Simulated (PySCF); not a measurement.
# C₆ coefficients of unlike pairs at B97-3

Calculated with PySCF 2.14 from the dipole response of each species, C₆(A,B) = (3/π) ∫ α_A(iu) α_B(iu) du, in atomic units, from isotropic polarisabilities. For ions this is the dispersion term alone; charge-induced terms of lower order in 1/R come first.

```csv
species,configuration,basis,relativity,α (bohr³),C₆ (like pair)
K,[Ar] 4s1 (2S),"aug-cc-pwCVTZ-X2C with one added diffuse shell each of s, p, d, f type (10s9p7d4f)",spin-free X2C,342.1,4949
At+,[Xe] 4f14 5d10 6s2 6p4 (3P),def2-QZVPPD with the def2 core potential (60 electrons) (8s7p5d4f1g),core potential,24.14,242.2
Kr(3+),[Ar] 3d10 4s2 4p3 (4S),aug-cc-pVTZ-DK (7s6p4d2f),spin-free X2C,5.428,20.90
Te(2+),[Kr] 4d10 5s2 5p2 (3P),def2-QZVPPD with the def2 core potential (28 electrons) (8s7p5d4f1g),core potential,14.88,99.90
```

Task: Estimate C₆ for At+ with K.

Result: The integral gives 674.9. The combination rule 2 C_A C_B / (C_A α_B/α_A + C_B α_A/α_B) gives 634.0 and the geometric mean 1095.

No spin-orbit coupling is included, so At+, close to jj coupling, stand for model states.

The other pairs:

| pair | C₆ |
| --- | --- |
| Kr(3+), K | 163.5 |
| Te(2+), At+ | 155.4 |
| Te(2+), K | 421.4 |
| Kr(3+), At+ | 69.52 |
| Te(2+), Kr(3+) | 44.92 |
